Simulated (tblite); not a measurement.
All values are computed: GFN2-xTB (tblite) harmonic vibrations without scaling, gas phase. This tight-binding method is rough: wavenumbers can miss measured ones by several per cent, in bad cases by 10 to 20. Modes of hydrogen on silicon can be 10 to 20 % off. One conformer each. Open shells enter through the occupations alone, without spin polarisation, and single modes of such species can be off by tens of per cent. Thermal functions are those of the rigid rotor and harmonic oscillator, without mixing of conformers.

**Question.** Order these by their zero-point energy, highest first (kJ/mol).
A. `[CH2]C(=S)NCC=C` [radical]
B. `CC(C)O[C@H]1CC[SiH2]O1`
C. `CCC[Si](C1CC1)(O)O`
D. `CC(=O)C1=C(O[SiH2]O)[C@H]1F`
E. `FCC1=NSN[CH]1` [radical]
F. `c1cc(/P=C\F)ccc1OC`

**Answer.** C (505.0), B (499.8), F (360.8), A (306.1), D (288.0), E (186.7).

```csv
SMILES,atoms,mass (u),symmetry number,modes under 300 cm⁻¹,ZPE (kJ/mol),S translation (J/(mol K)),S rotation,S vibration,S spin,S,Cp
CCC[Si](O)(O)C1CC1,23,146.08,1,13,505.0,171.0,125.5,177.6,0.0,474.1,195.6
CC(C)O[C@H]1CC[SiH2]O1,23,146.08,1,8,499.8,171.0,123.8,138.3,0.0,433.1,180.8
COc1ccc(/P=C\F)cc1,19,170.03,1,8,360.8,172.9,129.1,135.2,0.0,437.2,175.5
[CH2]C(=S)NCC=C,15,114.04,1,4,306.1,167.9,119.2,99.9,5.8,392.9,133.6
CC(=O)C1=C(O[SiH2]O)[C@H]1F,17,162.01,1,9,288.0,172.3,127.3,154.2,0.0,453.8,179.0
FCC1=NSN[CH]1,11,119.01,1,3,186.7,168.5,116.3,66.5,5.8,357.0,109.7
```

Entropies and Cp are for 298.15 K and 1 bar.

Time and hardware: 5 of the runs behind this (GFN2-xTB harmonic vibrations; inputs of 11 to 23 atoms) needed 0.54 to 1.1 s of wall time each (median 0.8 s), on one thread of various AMD EPYC and Arm Neoverse processors. The hosts were shared with other jobs, which can slow a run.
